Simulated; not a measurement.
Reaction (cleavage of the Si–Sn bond): `[SiH3][SnH]([SiH3])[SiH3]` + `[CH3][Ge][OH]` → `[CH3][Ge][O][SiH3]` + `[SiH3][SnH2][SiH3]`

Program: an electronic-structure code. Geometries: PBE0-D4/def2-TZVP. ΔE: electronic, gas phase. CCSD(T)/CBS is the MP2 limit (def2-TZVPP, def2-QZVPP) plus CCSD(T) − MP2 in def2-TZVPP, frozen cores. Functionals use def2-TZVPP. B3LYP here is the variant with VWN-RPA as its local correlation; programs differ in this. Elements past krypton have def2 core potentials. For Ge, Sn outer-core shells are correlated without core-valence functions, which leaves a few kJ/mol of doubt a bond. Scalar relativity is left out up to krypton. One conformer a species, not always the lowest.

**Question.** Is it downhill or uphill in electronic energy at CCSD(T)/CBS, and by how much? (Estimate.)

**Answer.** The calculation gave: Downhill: ΔE = -14.5 kcal/mol.

**Question.** What do these levels give: B97M-V, B3LYP-D4, B2PLYP, B3LYP, CAM-B3LYP, HF/def2-TZVPP? (Best estimate.)

**Answer.** The program gave: B97M-V -17.3, B3LYP-D4 -15.1, B2PLYP -16.2, B3LYP -15.8, CAM-B3LYP -17.7, HF/def2-TZVPP -22.0 kcal/mol.

Largest T1 diagnostic among the species: 0.014.

In def2-TZVPP, CCSD(T) changes the Hartree–Fock value by +6.5 kcal/mol (the triples alone add +0.9 kcal/mol) and MP2 changes it by +6.5 kcal/mol. From BLYP to BHLYP (50 % exact exchange), in def2-TZVPP and without D4, ΔE moves by −3.8 kcal/mol. Leaving LDA and LC-ωPBE aside and taking each functional with its dispersion term where it has one, the values, not all of them listed here, spread over 7.6 kcal/mol, from BHLYP-D4 to PBE-D4. LDA lies −0.8 kcal/mol from PBE without D4.

Wall times of runs on species here (7 to 14 atoms): PBE-D4/def2-TZVPP single point (4 runs), 1.6 to 4.9 s each on 2 to 4 threads; BHLYP-D4/def2-TZVPP single point (4 runs), 2.3 to 7 s each on 2 to 4 threads; MP2/def2-QZVPP single point (3 runs), 11 to 43 s each on 2 to 4 threads, plus one NVIDIA H100 GPU for one of the runs; PBE0-D4/def2-TZVP vibrational analysis (4 runs), 85 s to 7.9 min each on 2 to 4 threads. The processor was Arm Neoverse V2 (where recorded). Some hosts and some GPUs were shared, and the program was a development build.
